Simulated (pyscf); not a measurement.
H₃Si–Cl (SMILES [SiH3]Cl) + S=Sb–Cl (SMILES [S]=[Sb][Cl]) → H₃Si–S–Sb(Cl)–Cl (SMILES [SiH3][S][Sb]([Cl])[Cl]), an addition across a multiple bond or ene-type step (singlet surface; Cl–Si broken, Cl–Sb, S–Si formed). Structures and frequencies: ωB97X-D3(BJ)/def2-SVP in PySCF. Energies in kcal/mol from the separated reactants.

Small-basis levels: PySCF, no dispersion term, spherical d functions. AM1 to PM7: differences of heats of formation from MOPAC. GFN2-xTB: tblite. Cost: rough CPU time at the saddle relative to B3LYP/6-31G*+LANL2DZ, from one job on a shared machine; the MP2 figure leaves out the Hartree-Fock step before it.

| level | barrier | reaction energy | cost |
|---|---|---|---|
| MP2/6-31G*+LANL2DZ | 24.5 | -14.7 | 0.2 |
| BP86/6-31G*+LANL2DZ | 14.4 | -16.0 | 2 |
| PBE/6-31G*+LANL2DZ | 11.5 | -18.7 | 2 |
| B3LYP/LANL2DZ | 16.7 | -18.3 | 0.5 |
| B3LYP/6-31G*+LANL2DZ | 18.8 | -15.6 | 1 |
| B3LYP/6-311+G**+LANL2DZ | 20.6 | -14.3 | 2 |
| B3LYP/def2-SVP | 13.6 | -20.5 | 1 |
| GFN2-xTB | -1.8 | -24.2 | – |
| PM7 | -20.2 | -48.4 | – |
| ωB97M-D3(BJ)/def2-TZVP | 7.7 | -27.0 | – |

Against the last row the barrier runs from -27.9 (PM7) to +16.7 kcal/mol (MP2/6-31G*+LANL2DZ). At GFN2-xTB, PM7 this geometry lies under one side, so the entry may be no barrier of that level: it is a single point on another level's saddle. ωB97M-D3(BJ)/def2-TZVP has limits of its own. On the reactant side the descent ends in a bound adduct, 8.2 kcal/mol under the separated species and 8.6 kcal/mol under the saddle at ωB97X-D3(BJ)/def2-TZVP. At ωB97X-D3(BJ) the barrier from the zero used here is 0.4 kcal/mol. This is the saddle that the search found; another between the same sides may lie lower. Sb carries the def2 core potential in the def2 bases and that of LANL2DZ in the rows that name it, without spin-orbit coupling.
